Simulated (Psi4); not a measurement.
Psi4 was given this input:
```
memory 2 GB

molecule {
0 2
  C    -1.76238477   -0.01833772    0.07881161
  I     0.28516808    0.00308136   -0.00770438
  H    -2.28046389    0.90745591   -0.05339585
  H    -2.25913562   -0.96074191   -0.01114158
}

set basis sto-3g
set reference uks
set scf_type pk

energy('cam-b3lyp')
print_variables()
```

Task: What does this run give for the <S^2>, total energy, number of basis functions, dipole moment, nuclear repulsion energy?

Result: 
```
Property                           Value
-------------------------  -------------
<S^2>                              0.755
total energy               -6891.7912 Eh
number of basis functions             34
dipole moment                     1.03 D
nuclear repulsion energy     108.9469 Eh
```

These values belong to the state on which the SCF converged, which isn't shown to be the lowest.
